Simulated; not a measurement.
Basis-set extrapolation for CH4MgOS, SMILES `C[O][Mg][SH]` (PBE0-D4/def2-TZVP geometry, frozen core). Multiplicity 1, RHF reference. For Mg the program correlates outer-core shells too, which these sets cover unevenly, so the extrapolated numbers aren't a true limit.

|  | def2-TZVPP | def2-QZVPP |
| --- | --- | --- |
| HF | -712.338194 | -712.365072 |
| MP2 correlation | -0.789829 | -0.878156 |
| CCSD(T) correlation | -0.854539 | not run |

Energies in hartree. Use E(X) = E(∞) + A·exp(−7.88·√X) for Hartree–Fock and E(X) = E(∞) + B·X^(−2.97) for correlation, with X = 3 and 4, and add CCSD(T) minus MP2 of the smaller set to the MP2 limit.

Q: What is the CCSD(T) energy at the basis-set limit?

A: HF limit: -712.365072 + (-0.026878) × 0.13774 = -712.36877. MP2 limit: -0.878156 + (-0.088327) × 0.74074 = -0.94358. Higher-order term: -0.854539 − (-0.789829) = -0.06471. Total: -713.37706 hartree, 115.7 kcal/mol below CCSD(T)/def2-TZVPP.

Wall times of runs on this molecule (8 atoms): PBE0-D4/def2-TZVPP single point, 1.5 s; MP2/def2-QZVPP single point, 9.5 s; PBE0-D4/def2-TZVP relaxation, 14 s; PBE0-D4/def2-TZVP vibrational analysis, 52 s. They ran on 2 threads (processor not recorded). The program was a development build.
